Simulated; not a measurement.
Computed with an electronic-structure code on PBE0-D4/def2-TZVP structures; ΔE is electronic, products minus reactants. CCSD(T)/CBS is the MP2 limit (def2-TZVPP, def2-QZVPP) plus CCSD(T) − MP2 in def2-TZVPP, frozen cores. This one scheme is used for every species. DFT in def2-TZVPP. B3LYP here is the variant with VWN-RPA as its local correlation; programs differ in this. Each species was taken in one conformer, which may not be the lowest. Close contacts that the SMILES don't draw, and that count in the energies: H···Al 1.99 Å in `[AlH2][SiH2][SiH]1C[SiH2]1`.

`N[SiH]1C[SiH2]1` + `[AlH2][SiH3]` → `[AlH2][SiH2][SiH]1C[SiH2]1` + NH₃  (formal exchange of groups at the Si–N bond)

`N[SiH]1C[SiH2]1`:

Z-matrix (Å, degrees):
```
Si
C 1 1.886
Si 1 2.244 2 54.2
N 1 1.712 2 116.3 3 109.1
H 1 1.487 2 113.0 3 -111.0
H 2 1.089 1 116.8 3 -110.0
H 2 1.088 1 118.2 3 112.4
H 3 1.483 1 122.5 2 -100.4
H 3 1.483 1 122.2 2 99.7
H 4 1.006 1 120.2 2 -130.9
H 4 1.007 1 121.3 2 80.3
```

`[AlH2][SiH3]`:

Cartesian coordinates in Å:
```
Al 0.758 -1.024 0.601
Si -0.564 0.750 -0.468
H 1.177 -2.337 -0.189
H 1.206 -0.862 2.116
H -1.839 0.974 0.275
H 0.179 2.044 -0.450
H -0.916 0.454 -1.885
```

`[AlH2][SiH2][SiH]1C[SiH2]1`:

Cartesian coordinates in Å:
```
Al -2.000 0.472 -0.421
Si -0.045 0.439 -1.934
Si 1.556 -0.019 -0.333
C 0.859 -1.281 0.922
Si 0.411 0.430 1.553
H -2.804 1.827 -0.221
H -2.617 -0.926 0.020
H -0.051 -0.593 -3.013
H 0.280 1.755 -2.552
H 3.036 0.058 -0.428
H 1.629 -1.748 1.538
H 0.104 -2.000 0.615
H -1.051 0.777 1.297
H 0.692 0.808 2.957
```

NH₃:

```xyz
4

N    -0.254   -0.101   -0.068
H    -0.311    0.588    0.671
H     0.368   -0.832    0.255
H     0.198    0.345   -0.857
```

| level | ΔE (kJ/mol) | difference from CCSD(T)/CBS |
| --- | --- | --- |
| B2PLYP | 14.6 | 17.7 |
| PBE | -12.9 | -9.8 |
| r2SCAN | -6.5 | -3.4 |
| B3LYP | 21.8 | 24.9 |
| CCSD/def2-TZVPP | 9.3 | 12.4 |
| CCSD(T)/def2-TZVPP | -0.5 | 2.6 |
| HF/def2-QZVPP | 54.3 | 57.4 |
| MP2/def2-QZVPP | -0.9 | 2.2 |
| HF/CBS(def2) | 54.4 | 57.5 |
| CCSD/CBS(def2) | 6.7 | 9.8 |
| CCSD(T)/CBS | -3.1 | 0 |

Largest T1 diagnostic among the species: 0.014.

In def2-TZVPP, CCSD(T) changes the Hartree–Fock value by −53.7 kJ/mol (the triples alone add −9.8 kJ/mol) and MP2 changes it by −52.9 kJ/mol. From PBE to PBE0 (25 % exact exchange), in def2-TZVPP and without D4, ΔE moves by +5.7 kJ/mol. The D4 term adds −16.9 kJ/mol with B3LYP and −9.3 kJ/mol with PBE0; it sums over pairs of atoms, weighted by their polarisabilities, and B3LYP, whose exchange is more repulsive, gets the larger term.

CCSD(T)/CBS has its own doubt, a few kJ/mol and more with outer-core shells, so smaller differences from it don't rank the levels.

Wall-clock times of runs on species here (4 to 14 atoms): PBE0-D4/def2-TZVPP single point (4 runs), 0.46 to 4.1 s each on 2 to 4 threads; CCSD(T)/def2-QZVPP single point (2 runs), 3.9 to 10 s each on 2 threads, plus one NVIDIA H100 GPU for one of the runs; PBE0-D4/def2-TZVP relaxation (4 runs), 2.4 to 36 s each on 2 to 4 threads; MP2/def2-QZVPP single point (2 runs), 21 to 26 s each on 2 to 4 threads; PBE0-D4/def2-TZVP vibrational analysis (3 runs), 7.5 s to 2.1 min each on 2 threads; CCSD(T)/def2-TZVPP single point (4 runs), 1.6 s to 8.1 min each on 2 to 4 threads. They ran on various AMD EPYC and Intel Xeon processors (where recorded). Some hosts and some GPUs were shared with other jobs. The program was a development build.
